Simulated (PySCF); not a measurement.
Input of a response calculation (the driver script's job line, then coordinates in Å):

```
{"job": {"kind": "uv", "xc": "CAM-B3LYP", "basis": "def2-SVPD", "nstates": 8, "ntriplets": 3}, "charge": 0, "multiplicity": 1}
C     -2.212077     0.810076    -1.072900
O     -1.613656    -0.418924    -0.737961
C     -0.362216    -0.397651    -0.186745
C      0.375741     0.666974     0.106195
Ge     2.163799     0.642359     0.859403
C      0.071789    -1.821185     0.039278
F      1.210636    -1.878908     0.800955
H     -3.176155     0.557715    -1.510632
H     -2.363741     1.433558    -0.186351
H     -1.609911     1.361159    -1.802136
H     -0.031876     1.647297    -0.091336
H      2.629790     2.070292     0.848241
H      3.127603    -0.145664     0.039947
H      2.202313     0.169145     2.270738
H      0.291431    -2.312998    -0.914632
H     -0.711070    -2.374302     0.568019
```

Output:

```
coarse grid: 60864 points
cycle   1  E = -2409.2594848643  dE =  2.988e-01  |g| = 7.499e-01  |ddm| = 6.362e+00
cycle   2  E = -2409.2355033936  dE =  2.398e-02  |g| = 8.748e-01  |ddm| = 2.218e+00
cycle   3  E = -2409.3542790426  dE = -1.188e-01  |g| = 7.441e-02  |ddm| = 1.219e+00
cycle   4  E = -2409.3550557082  dE = -7.767e-04  |g| = 3.733e-02  |ddm| = 1.585e-01
cycle   5  E = -2409.3552632587  dE = -2.076e-04  |g| = 7.443e-03  |ddm| = 7.178e-02
cycle   6  E = -2409.3552727783  dE = -9.520e-06  |g| = 3.626e-03  |ddm| = 1.975e-02
cycle   7  E = -2409.3552756744  dE = -2.896e-06  |g| = 7.786e-04  |ddm| = 5.054e-03
final grid: 129032 points
cycle   8  E = -2409.3552930267  dE = -2.995e-08  |g| = 9.751e-04  |ddm| = 7.353e-03
cycle   9  E = -2409.3552928124  dE =  2.143e-07  |g| = 1.457e-03  |ddm| = 2.634e-03
cycle  10  E = -2409.3552932237  dE = -4.113e-07  |g| = 4.683e-05  |ddm| = 1.566e-03
cycle  11  E = -2409.3552932243  dE = -5.753e-10  |g| = 3.082e-05  |ddm| = 1.418e-04
converged SCF energy = -2409.3552932243

Static polarisability (au): isotropic 85.126, principal 66.744 83.136 105.497

Singlet excitations
state   eV       nm        f      main configurations
  1   6.4804    191.3   0.10740   H->L 0.84
  2   6.5976    187.9   0.25919   H->L+1 0.88
  3   7.0055    177.0   0.00790   H->L+2 0.45, H->L+5 0.24, H->L+3 0.16
  4   7.3683    168.3   0.02484   H->L+3 0.47, H->L+2 0.36
  5   7.6418    162.2   0.00147   H->L+4 0.50, H-2->L+1 0.29
  6   7.7358    160.3   0.00181   H->L+5 0.61, H->L+3 0.22
  7   7.8167    158.6   0.00122   H-2->L+1 0.50, H->L+4 0.30
  8   8.1317    152.5   0.01206   H-1->L+1 0.65, H-1->L 0.15

Triplet excitations (Tamm-Dancoff, eV): 4.3133 6.4011 6.8039
```

The calculation used TDDFT CAM-B3LYP/def2-SVPD, vertical, gas phase, core orbitals frozen in the response in PySCF. One conformer (not necessarily the lowest) at the GFN2-xTB geometry, without solvent, vibrations or thermal averaging. The CAM-B3LYP/def2-SVPD calculation is non-relativistic and has no spin–orbit coupling, an omission that weighs most on germanium.

(1) Which orbital energies lie behind H and L?

(2) How many basis functions and electrons does this run hold?

(3) What transition dipole goes with state 2?

(4) What share of the summed oscillator strength falls to the strongest level in this window?

(5) What is the gap between the lowest singlet and the lowest triplet?

(6) Write the structure that the coordinates describe.

Results:

(1) HOMO -8.28 eV and LUMO 1.00 eV, a gap of 9.29 eV; state 1 differs from that by -2.81 eV.

(2) 236 basis functions for 82 electrons in 41 doubly occupied orbitals.

(3) |μ|² = 3f / (2ΔE) = 3 × 0.2592 / (2 × 0.2425) ≈ 1.604 au, so |μ| = 3.22 D.

(4) State 2 at 188 nm: 0.2592 of 0.4159, or 62%.

(5) 6.4804 − 4.3133 = 2.1671 eV (full response against Tamm–Dancoff).

(6) `CO/C(=[CH]/[GeH3])CF` (C4H9FGeO), point group C1.

The SCF starts on a coarse grid; the energy jumps when the final grid takes over, and dE counts afresh there. H and L stand for HOMO and LUMO.

The values belong to the conformer `[CH3:1][O:2]/[C:3](=[CH:4]/[GeH3:5])[CH2:6][F:7]`: C1–O2–C3–C4 1°, O2–C3–C6–F7 -169°.

Run time: the TDDFT CAM-B3LYP/def2-SVPD run behind this (16 atoms in its input) needed 3.2 min on one thread of Intel Xeon at 2.5 GHz, with a peak memory of 1.1 GiB. The host was shared with other jobs, which can slow a run.
